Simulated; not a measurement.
Reactions of CH5NOSSi (`OC(=S)N[SiH3]`).

Calculated with an electronic-structure code (gas phase, PBE0-D4/def2-TZVP geometries, no zero-point term in ΔE). CCSD(T)/CBS adds triple-zeta CCSD(T) − MP2 to the extrapolated MP2 energy (def2 sets, frozen cores). This one scheme is used for every species. DFT in def2-TZVPP. def2 core potentials past Kr. For Cd, Ge outer-core shells are correlated without core-valence functions, which leaves a few kJ/mol of doubt a bond. Scalar relativity is left out up to krypton. Each species was taken in one conformer, which may not be the lowest.

| reaction | CCSD(T)/CBS(def2) (kJ/mol) |
| --- | --- |
| `OC(=S)N[SiH3]` + `O[BH][AlH2]` → `[AlH2][BH]O[SiH3]` + `NC(O)=S` | -25 |
| `OC(=S)N[SiH3]` + `OBO` → `OB(O)[SiH3]` + `NC(O)=S` | ? |
| `OC(=S)N[SiH3]` + `[OH][GeH3]` → `OC(=S)[O][GeH3]` + `N[SiH3]` | 36 |
| `OC(=S)N[SiH3]` + `N[SiH](O)S` → `N[SiH](O)S[SiH3]` + `NC(O)=S` | -8 |
| `OC(=S)N[SiH3]` + `NBF` → `FBN[SiH3]` + `NC(O)=S` | 14 |
| `OC(=S)N[SiH3]` + `[OH][Cd][F]` → `[F][Cd][O][SiH3]` + `NC(O)=S` | ? |
| `OC(=S)N[SiH3]` + H₂ → `OC=S` + `N[SiH3]` | 31 |
| `OC(=S)N[SiH3]` + `CN(C)N` → `CN(C)N[SiH3]` + `NC(O)=S` | 26 |

Q: Fill in the missing values. (An estimate is asked.)

A: the program gave: `OC(=S)N[SiH3]` + `OBO` → `OB(O)[SiH3]` + `NC(O)=S`: +92.8 kJ/mol; `OC(=S)N[SiH3]` + `[OH][Cd][F]` → `[F][Cd][O][SiH3]` + `NC(O)=S`: -47.3 kJ/mol.

Largest T1 diagnostic: 0.018, for `OC=S`.

Wall-clock times of runs on species here (2 to 15 atoms): PBE0-D4/def2-TZVPP single point (19 runs), 0.05 to 4.9 s each; PBE0-D4/def2-TZVP vibrational analysis (15 runs), 0.15 s to 3.4 min each. They ran on 2 to 4 threads of various AMD EPYC, Arm Neoverse and Intel Xeon processors (where recorded). Some hosts were shared with other jobs. The program was a development build.
